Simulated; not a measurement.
A set of 12 reactions (ligand exchange), with CCSD(T)/CBS values in kJ/mol:

| reaction | ΔE |
| --- | --- |
| `F[SiH2]C[SiH3]` + H₂Se → `[SiH3]C[SiH2][SeH]` + H–F | 67.9 |
| `OC/C=C/[SiH3]` + `[OH][Sc]([OH])[OH]` → `[OH][Sc]([OH])[O][SiH3]` + `C=CCO` | -115.4 |
| `C[Si](C)(F)P` + HCl → `C[Si](C)(F)Cl` + PH₃ | -93.3 |
| `[BH2][GeH]([CH3])[SiH3]` + CH₃OH → `C[O][GeH]([CH3])[SiH3]` + BH₃ | -27.7 |
| `NC[NH][InH2]` + `C=CC=N` → `C=C/C=[N]\[InH2]` + `NCN` | 28.7 |
| `Cl[SiH2][S][SbH2]` + `O[SiH3]` → `[SiH3][O][SbH2]` + `S[SiH2]Cl` | 49.5 |
| `C=N[SiH](C)O` + NH₃ → `C=N[SiH](N)O` + CH₄ | -65.7 |
| `B[NH][GaH][CH3]` + `CC=N` → `BN=CC` + `[CH3][GaH][NH2]` | 17.2 |
| `[SiH3]CN[SiH3]` + `N[SiH2][SeH]` → `[SiH3]N[SiH2][SeH]` + `CN[SiH3]` | -68.2 |
| `F[SiH2]C[SiH3]` + `O=CO` → `O=CO[SiH2]F` + `C[SiH3]` | -83.2 |
| `B[O][Zn][SiH3]` + `CO[SiH2]N` → `BN[SiH2]OC` + `[OH][Zn][SiH3]` | 16.8 |
| `O/C=N/[AsH2]` + `CC(=O)O` → `CC(=O)O[AsH2]` + `N=CO` | -8.8 |

Gas-phase electronic energies from the program, PBE0-D4/def2-TZVP geometries. CBS: MP2 limit from def2 TZ/QZ plus the TZ coupled-cluster correction, frozen cores. This one scheme is used for every species. Double bonds are as drawn, so ΔE can hold a change between cis and trans. Functionals use def2-TZVPP. B3LYP here is the variant with VWN-RPA as its local correlation; programs differ in this. def2 core potentials past Kr. For As, Ga, Ge, In, Sb, Sc, Se outer-core shells are correlated without core-valence functions, which leaves a few kJ/mol of doubt a bond. Scalar relativity is left out up to krypton. Each species was taken in one conformer, which may not be the lowest. Close contacts that the SMILES don't draw, and that count in the energies: In···N 2.43 Å in `NC[NH][InH2]`.

Q: Give the mean, mean absolute and largest difference (level minus CCSD(T)/CBS, kJ/mol) for: PBE-D4, r2SCAN-D4, PBE0-D4, ωB97X-V, PBE, PBE0, B3LYP, HF/def2-TZVPP, MP2/def2-TZVPP, CCSD/def2-TZVPP, HF/def2-QZVPP, MP2/def2-QZVPP, HF/CBS(def2), MP2/CBS(def2). (Estimate.)

A: The calculation gave: 
```json
{"level": "PBE-D4", "mean": "2.4", "mean absolute": "10.0", "largest": "-18.7"}
{"level": "r2SCAN-D4", "mean": "-0.7", "mean absolute": "3.9", "largest": "-14.3"}
{"level": "PBE0-D4", "mean": "2.3", "mean absolute": "6.8", "largest": "11.1"}
{"level": "ωB97X-V", "mean": "-0.3", "mean absolute": "3.6", "largest": "9.3"}
{"level": "PBE", "mean": "2.5", "mean absolute": "9.2", "largest": "-20.3"}
{"level": "PBE0", "mean": "2.3", "mean absolute": "6.2", "largest": "-12.4"}
{"level": "B3LYP", "mean": "-2.4", "mean absolute": "7.3", "largest": "-21.5"}
{"level": "HF/def2-TZVPP", "mean": "-5.8", "mean absolute": "16.1", "largest": "32.1"}
{"level": "MP2/def2-TZVPP", "mean": "-0.6", "mean absolute": "2.7", "largest": "-8.2"}
{"level": "CCSD/def2-TZVPP", "mean": "-0.4", "mean absolute": "3.9", "largest": "9.5"}
{"level": "HF/def2-QZVPP", "mean": "-6.6", "mean absolute": "17.1", "largest": "34.7"}
{"level": "MP2/def2-QZVPP", "mean": "-0.9", "mean absolute": "2.5", "largest": "-6.2"}
{"level": "HF/CBS(def2)", "mean": "-6.7", "mean absolute": "17.2", "largest": "35.1"}
{"level": "MP2/CBS(def2)", "mean": "-0.7", "mean absolute": "2.8", "largest": "8.3"}
```

The largest T1 diagnostic in the set is 0.017, for `C=C/C=[N]\[InH2]` (customary mark 0.02).

CCSD(T)/CBS is a level of theory with its own doubt, and the functionals carry their triple-zeta basis error, so these figures describe this set and don't rank the functionals.

Wall times of runs on species here (2 to 15 atoms): PBE-D4/def2-TZVPP single point (47 runs), 0.2 to 8 s each on 2 to 4 threads; r2SCAN-D4/def2-TZVPP single point (47 runs), 0.5 to 18 s each on 2 to 4 threads; wB97X-V/def2-TZVPP single point (47 runs), 0.4 to 27 s each on 2 to 4 threads; MP2/def2-QZVPP single point (33 runs), 4.3 to 42 s each on 2 to 4 threads, plus one NVIDIA H100 GPU for one of the runs; PBE0-D4/def2-TZVP relaxation (47 runs), 0.65 s to 1.7 min each on 2 to 4 threads, plus one NVIDIA H100 GPU for 2 of the runs; PBE0-D4/def2-TZVP vibrational analysis (43 runs), 1.2 s to 4.6 min each on 2 to 4 threads, plus one NVIDIA H100 GPU for one of the runs. They ran on various AMD EPYC, Arm Neoverse and Intel Xeon processors (where recorded). Some hosts and some GPUs were shared, and the program was a development build.
